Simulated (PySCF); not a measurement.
Ranking problems on computed properties.

All species are isolated and taken at one optimised geometry, non-relativistic unless stated; the electronic structure was computed with PySCF and density fitting.

Dipoles, sizes and rotational constants follow the conformer. The torsions of the flexible species, by atom-mapped SMILES:
- `[CH3:1][CH2:2][CH2:3][O:4][SiH2:5][Br:6]`: C1–C2–C3–O4 180°, C2–C3–O4–Si5 169°, C3–O4–Si5–Br6 -56°
- `[CH3:1][CH:2]([CH3:3])[O:4][C:5]([CH3:6])([CH3:7])[CH3:8]`: C1–C2–O4–C5 119°, C2–O4–C5–C6 -62°
- `[CH3:1][CH2:2][C:3]([CH3:4])([CH3:5])[CH2:6][CH2:7][OH:8]`: C1–C2–C3–C4 -178°, C2–C3–C6–C7 -57°, C3–C6–C7–O8 178°, H–O8–C7–C6 58°
- `[SiH3:1][SiH2:2][O:3][SiH2:4][CH:5]1[CH2:6][CH2:7]1`: Si1–Si2–O3–Si4 180°, Si2–O3–Si4–C5 174°, O3–Si4–C5–C6 -152°
- `[CH3:1][CH2:2][O:3][CH2:4][C:5]([CH3:6])([CH3:7])[CH3:8]`: C1–C2–O3–C4 74°, C2–O3–C4–C5 173°, O3–C4–C5–C6 180°

The conformers of `CCCCCOCC` aren't listed.

Question: Rank by vertical ionisation energy, lowest first (ΔSCF wB97X-D/def2-SVPD at PBE0-D3(BJ)/def2-SVP geometries).
A. `CCC(C)(C)CCO`
B. `CC(C)OC(C)(C)C`
C. `C(CO[SiH2]Br)C`
D. `CC(C)(C)COCC`
E. `[SiH3][SiH2]O[SiH2]C1CC1`

Answer: B (9.12 eV), D (9.47 eV), E (9.77 eV), A (10.05 eV), C (10.52 eV).

Give the two extremes of that set in kJ/mol.

`CC(C)OC(C)(C)C`: 880 kJ/mol; `CCCO[SiH2]Br`: 1015 kJ/mol.

Question: Rank by HOMO–LUMO gap, lowest first (wB97X-D/def2-SVPD at PBE0-D3(BJ)/def2-SVP geometries).
A. `CCCCCOCC`
B. `CC(C)OC(C)(C)C`
C. `CCC(C)(C)CCO`
D. `[SiH2](O[SiH2][SiH3])C1CC1`
E. `C(OCC)C(C)(C)C`

Answer: D (11.05 eV), B (11.29 eV), E (11.54 eV), A (11.65 eV), C (11.86 eV).

By how much do the two ends of that ranking differ?

By 0.81 eV, between `CCC(C)(C)CCO` and `[SiH3][SiH2]O[SiH2]C1CC1`.

Question: Rank by dipole moment, highest first (wB97X-D/def2-SVPD at PBE0-D3(BJ)/def2-SVP geometries).
A. `[SiH2](OCCC)Br`
B. `[SiH3][SiH2]O[SiH2]C1CC1`
C. `CCOCC(C)(C)C`
D. `CCC(C)(C)CCO`

Answer: D (1.77 D), A (1.57 D), C (1.15 D), B (0.87 D).

By how much do the two ends of that ranking differ?

By 0.90 D, between `CCC(C)(C)CCO` and `[SiH3][SiH2]O[SiH2]C1CC1`.

Question: Rank by HOMO energy, highest first (wB97X-D/def2-SVPD at PBE0-D3(BJ)/def2-SVP geometries).
A. `CCOCC(C)(C)C`
B. `CC(C)OC(C)(C)C`
C. `[SiH3][SiH2]O[SiH2]C1CC1`
D. `CCCO[SiH2]Br`

Answer: B (-9.06 eV), A (-9.26 eV), C (-9.66 eV), D (-10.21 eV).

By how much do the two ends of that ranking differ?

By 1.15 eV, between `CC(C)OC(C)(C)C` and `CCCO[SiH2]Br`.

Question: Rank by smallest rotational constant, highest first (PBE0-D3(BJ)/def2-SVP).
A. `CC(C)OC(C)(C)C`
B. `CCCO[SiH2]Br`
C. `OCCC(CC)(C)C`
D. `[SiH3][SiH2]O[SiH2]C1CC1`
E. `CCOCC(C)(C)C`

Answer: A (1.214 GHz), C (1.096 GHz), E (1.013 GHz), B (0.609 GHz), D (0.503 GHz).

By how much do the two ends of that ranking differ?

By 0.711 GHz, between `CC(C)OC(C)(C)C` and `[SiH3][SiH2]O[SiH2]C1CC1`.

Question: Rank by static isotropic polarisability, lowest first (wB97X-D/def2-SVPD at PBE0-D3(BJ)/def2-SVP geometries).
A. `C(C)C(C)(C)CCO`
B. `CCCO[SiH2]Br`
C. `[SiH3][SiH2]O[SiH2]C1CC1`
D. `C(C)CCCOCC`

Answer: B (88.4 au), A (90.8 au), D (93.1 au), C (120.1 au).

By how much do the two ends of that ranking differ?

By 31.7 au, between `[SiH3][SiH2]O[SiH2]C1CC1` and `CCCO[SiH2]Br`.

Wall times with 15 to 24 atoms in the input: PBE0-D3(BJ)/def2-SVP geometry optimisation (5 runs), 51 s to 3.6 min each; TDDFT wB97X-D/def2-SVPD (6 runs), 3 to 9.7 min each. They ran on one thread (processor not recorded). Each time covers all that its run computed.
